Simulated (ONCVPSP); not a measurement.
## Cutoff test, rubidium (Rb), ONCV

| Item | Value |
| --- | --- |
| Element | Rb (Z = 37) |
| Generator | ONCVPSP 4.0.1 |
| Type | optimised norm-conserving Vanderbilt (ONCV) |
| Functional | LDA (Perdew-Wang 92) |
| Relativity | fully relativistic |
| Frozen core | [Kr] |
| Valence charge | 1 |
| Reference configuration | 5s1 |
| Partial waves | 5s: rc 4.00 bohr, ncon 4, nbas 7, qcut 1.4 1/bohr, 2 projectors, debl 2.8 Ha; p scattering state at 0.18 Ha: rc 3.70 bohr, ncon 5, nbas 10, qcut 2.3 1/bohr, 2 projectors, debl 3.1 Ha; d scattering state at 0.04 Ha: rc 3.05 bohr, ncon 3, nbas 8, qcut 3.2 1/bohr, 2 projectors, debl 1.7 Ha |
| Local potential | polynomial inside 3.00 bohr (lpopt 5, dvloc0 2 Ha) |
| Core correction | Teter function, fcfact 6, rcfact 1.35 |

Open shells are filled in proportion to 2j + 1.

Task: For each optimised wave give the share of its norm inside rc, the residual kinetic energy above qcut (Ha) and the cutoffs (Ha) for errors of 10, 1, 0.1 and 0.01 mHa per electron.

Result:

```
               wave  norm inside rc  residual KE  10 mHa  1 mHa  0.1 mHa  0.01 mHa
                 5s           0.305      1.5e-03     0.3    1.1      5.5       7.2
      s projector 2           0.189      8.5e-01     8.2   10.8     12.5      17.9
p projector 1 j=3/2           0.149      7.5e-04     0.4    2.1     20.6      24.9
p projector 2 j=3/2           0.186      2.6e-01     7.5   19.1     27.5      29.9
p projector 1 j=1/2           0.128      1.2e-03     0.3    2.9     21.5      25.2
p projector 2 j=1/2           0.187      2.6e-01     7.2   15.7     24.9      27.7
d projector 1 j=5/2           0.368      3.4e-04     3.2    4.5     11.3      32.9
d projector 2 j=5/2           0.204      2.4e-02     5.9   26.9     42.9      81.9
d projector 1 j=3/2           0.373      3.6e-04     3.2    4.5     11.9      33.4
d projector 2 j=3/2           0.205      2.5e-02     6.0   28.2     43.2      82.5
```

The occupied waves need 1.1 Ha and 5.5 Ha for 1 and 0.1 mHa. The cutoffs count occupied waves only; projector 2 of the d channel, the hardest unoccupied one, needs 28 Ha at the loose tolerance. Note: no bound ghost flagged; GHOST(+) flagged for s at 82.4 eV, p1/2 at 100.9 eV, p3/2 at 105.1 eV.

The ONCVPSP run behind this needed 4.2 s (wall time) on one thread (processor not recorded).
